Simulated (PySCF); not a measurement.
C₄H₁₂GaN₂ (SMILES C[N](C)[Ga+][N](C)C), charge +1, singlet, at a GFN2-xTB geometry (such geometries of metal compounds can be far from the true shape).

The PySCF input:
```python
from pyscf import gto, scf, dft

mol = gto.Mole()
mol.atom = '''
    Ga    0.273435    0.032364    0.081607
    N    -0.657871    1.861196    0.186526
    C    -0.716516    2.574585   -1.058971
    C    -0.221577    2.683591    1.281820
    H    -1.515062    3.320245   -0.978846
    H     0.204628    3.119337   -1.304142
    H    -0.973829    1.886890   -1.869539
    H     0.713213    3.224797    1.085484
    H    -0.993572    3.439292    1.461316
    H    -0.121467    2.076432    2.186600
    N    -0.048051   -1.944071   -0.378819
    C    -0.551507   -2.739721    0.705989
    C     1.043153   -2.571711   -1.072996
    H    -1.015260   -3.634384    0.276282
    H     0.224137   -3.085956    1.401661
    H    -1.322220   -2.184466    1.248038
    H     1.853496   -2.908741   -0.413466
    H     0.652100   -3.462655   -1.575580
    H     1.437486   -1.894431   -1.836644
'''
mol.basis = '6-31g*'
mol.charge = 1
mol.spin = 0
mol.verbose = 4
mol.build()

mf = dft.RKS(mol)
mf.xc = 'pbe0'
mf = mf.density_fit(auxbasis='def2-universal-jkfit')
mf.kernel()
```

Question: What does this run give for the Mulliken (on the basis functions themselves) charges in atom order, total energy, HOMO-LUMO gap, number of basis functions, nuclear repulsion energy?

Answer: 
```yaml
Mulliken (on the basis functions themselves) charges in atom order: Ga1 0.67, N2 -0.39, C3 -0.41, C4 -0.40, H5 0.25, H6 0.22, H7 0.22, H8 0.22, H9 0.25, H10 0.21, N11 -0.39, C12 -0.41, C13 -0.40, H14 0.25, H15 0.22, H16 0.22, H17 0.22, H18 0.25, H19 0.21
total_energy: -2192.8470 Eh
HOMO-LUMO gap: 2.83 eV
number_of_basis_functions: 140
nuclear_repulsion_energy: 520.8367 Eh
```

Question: Roughly what does it cost on one core?

Answer: around 17 core-seconds (rough).
